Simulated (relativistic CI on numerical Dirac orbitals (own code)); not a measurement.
Radial Dirac CI calculation of Rg83+.

Command:

```sh
python run_levels.py task.json out
```

Input:

```
atom Rg  Z=111  charge=83  electrons=28
nucleus A=282  rms_radius_fm=6.0522
hamiltonian dirac-coulomb  breit=off  qed=on  c_scale=1
orbitals kli  potential=per-configuration
slater_scale 1
correlation none
mixing on
grid step=0.03 r_max=2
scf mixing=0.4 start=green max_iterations=150 tolerance=2e-08 node_fill=0.05
configurations
  [Ar] 3d10
  [Ar] 3d9 4s
  [Ar] 3d9 4p
  [Ar] 3d9 4d
  [Ne] 3s2 3p5 3d10 4s
end
```

Output:

```
SCF 1: [Ar] 3d10
 iter      energy (Ha)   residual   last orbital (Ha)
    1    -38540.730241   8.97e+00   -613.13955
    2    -38702.638151   5.23e+00   -537.33742
    3    -38782.984928   2.03e-01   -440.83764
    4    -38783.248583   9.30e-02   -442.75889
    5    -38783.277065   5.75e-04   -441.40503
    6    -38783.277021   9.35e-05   -441.39704
    7    -38783.277013   1.01e-05   -441.39508
    8    -38783.277014   6.33e-08   -441.39527
    9    -38783.277014   4.51e-08   -441.39527
   10    -38783.277014   2.48e-11   -441.39527
SCF 2: [Ar] 3d9 4s
 iter      energy (Ha)   residual   last orbital (Ha)
    1    -38402.567594   8.90e+00   -387.34085
    2    -38556.581202   5.19e+00   -348.40921
    3    -38633.439391   1.95e-01   -299.18044
    4    -38633.645101   8.83e-02   -299.09732
    5    -38633.672457   4.36e-04   -298.49869
    6    -38633.672418   2.57e-05   -298.49838
    7    -38633.672416   6.86e-06   -298.49805
    8    -38633.672416   1.24e-07   -298.49809
    9    -38633.672416   7.92e-08   -298.49809
   10    -38633.672416   5.76e-11   -298.49809
SCF 3: [Ar] 3d9 4p
 iter      energy (Ha)   residual   last orbital (Ha)
    1    -38371.074230   8.91e+00   -335.97555
    2    -38525.633492   5.19e+00   -300.71700
    3    -38602.713441   1.95e-01   -256.78041
    4    -38602.917098   8.72e-02   -256.63309
    5    -38602.943726   4.82e-04   -256.10643
    6    -38602.943687   2.91e-05   -256.10611
    7    -38602.943684   6.50e-06   -256.10581
    8    -38602.943684   1.25e-07   -256.10583
      ... 12 steps not shown
SCF 5: [Ne] 3s2 3p5 3d10 4s
 iter      energy (Ha)   residual   last orbital (Ha)
    1    -38332.742014   8.91e+00   -387.34085
    2    -38488.347489   5.19e+00   -348.36096
    3    -38565.913092   1.98e-01   -299.10528
    4    -38566.132363   9.12e-02   -299.02906
    5    -38566.162012   4.65e-04   -298.41383
    6    -38566.161960   2.60e-05   -298.41324
    7    -38566.161957   7.98e-06   -298.41290
    8    -38566.161957   1.38e-07   -298.41294
    9    -38566.161957   8.86e-08   -298.41294
   10    -38566.161957   6.69e-11   -298.41294
orbital energies (Ha): 2s -1622.9031  2p1/2 -1588.9745  2p3/2 -1208.9608  3s -594.0601  3p1/2 -578.1571  3p3/2 -482.1955  3d3/2 -458.4495  3d5/2 -441.3953
configuration averages (Ha): Dirac-Coulomb, Breit, QED
  3p6 3d10                    -38783.277014    0.000000   54.033259
  3p6 3d9 4s                  -38633.672416    0.000000   54.345138
  3p6 3d9 4p                  -38602.943684    0.000000   54.113991
  3p6 3d9 4d                  -38577.202754    0.000000   54.043315
  3p5 3d10 4s                 -38566.161957    0.000000   54.144834
levels: no., configuration, term, J, E (cm-1), weight
   1 3p6 3d10               1S   0                0.0  1.00
   2 3p6 3d9 4s             3D   3         31397779.9  1.00
   3 3p6 3d9 4s             1D   2         31427686.8  0.59
   4 3p6 3d9 4p             3P*  2         32965982.4  0.49
   5 3p6 3d9 4p             3F*  3         32986416.8  0.45
   6 3p6 3d9 4s             3D   1         35128596.3  1.00
   7 3p6 3d9 4s             3D   2         35148055.0  0.59
   8 3p6 3d9 4p             3F*  2         36698618.7  0.75
   9 3p6 3d9 4p             3D*  1         36755509.8  0.50
  10 3p5 3d10 4s            3P*  2         40481267.1  0.61
  11 3p5 3d10 4s            1P*  1         40500647.3  0.36
  12 3p6 3d9 4p             3F*  4         40634108.8  1.00
  13 3p6 3d9 4p             3D*  3         40702962.3  0.71
  14 3p5 3d10 4s            3P*  2         40772231.2  0.38
lowest total energy -38729.243982 Ha
end: converged
```

Against the reference input this run has: Breit term off, grid step 0.03. The reference run ends at -38659.739295 Ha with Breit and QED terms.
